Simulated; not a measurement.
Np+, 92 electrons, occupied as [Rn] 5f4 6d1 7s1 (the NIST ground configuration). All-electron calculation, scalar-relativistic Kohn-Sham, AM05, spin-polarised, spherical densities, point nucleus; open shells are filled with parallel spins first (spin-orbit coupling, left out, can overturn this in heavy ions). Program: a radial shooting solver on a logarithmic mesh with Libxc functionals.

Local quantities along the radius. ELF = 1/(1 + alpha^2) is the electron localisation function; alpha = (tau - tau_W)/tau_unif compares the Pauli kinetic energy density with that of the uniform gas (summed over spins); 4 pi r^2 rho is in e/bohr; r v_xc is r times the local exchange-correlation potential of spin up (hartree bohr). tau is taken from the large components.

r (bohr)    ELF    alpha  4 pi r^2 rho   r v_xc
0.001622  0.999  0.02708         42.61  -0.1782
0.002233  0.999  0.03479         60.64  -0.2215
0.003076  0.998  0.04813         82.59  -0.2726
0.004202  0.995  0.07250         105.4  -0.3278
0.005786  0.985   0.1245         125.2  -0.3861
0.007905  0.945   0.2420         134.6  -0.4377
0.01089   0.775   0.5385         130.4  -0.4773
0.01487   0.450    1.106         119.9  -0.5045
0.02048   0.343    1.384         122.8  -0.5687
0.02798   0.557   0.8915         151.6  -0.6900
0.03853   0.742   0.5894         181.8  -0.8202
0.05306   0.610   0.7999         169.5  -0.8902
0.07249   0.351    1.358         145.1  -0.9306
0.09983   0.577   0.8558         167.8   -1.099
0.1364    0.682   0.6829         165.3   -1.222
0.1878    0.322    1.450         112.5   -1.185
0.2566    0.575   0.8603         122.8   -1.372
0.3534    0.683   0.6817         107.4   -1.475
0.4827    0.324    1.444         52.75   -1.274
0.6648    0.582   0.8470         39.98   -1.344
0.9155    0.535   0.9319         26.15   -1.345
1.251     0.404    1.216         14.09   -1.255
1.722     0.578   0.8549         8.261   -1.204
2.353     0.399    1.226         3.407   -1.025
3.24      0.279    1.609         1.119  -0.8549
4.427     0.368    1.311        0.3638  -0.6703
6.097     0.160    2.295       0.05907  -0.4041
8.329     0.007    11.78      0.003342  -0.2327

On this mesh the ELF has minima near r = 0.020, 0.072, 0.19, 0.48, 1.3, 3.2 bohr, which separate the shells, and maxima near 0.039 (0.74), 0.12 (0.69), 0.30 (0.71), 0.78 (0.64), 1.7 (0.58), 4.4 (0.37).

Run time: the run behind this took 0.56 s on one thread of Arm Neoverse N1. The host was shared, so the time is rough.
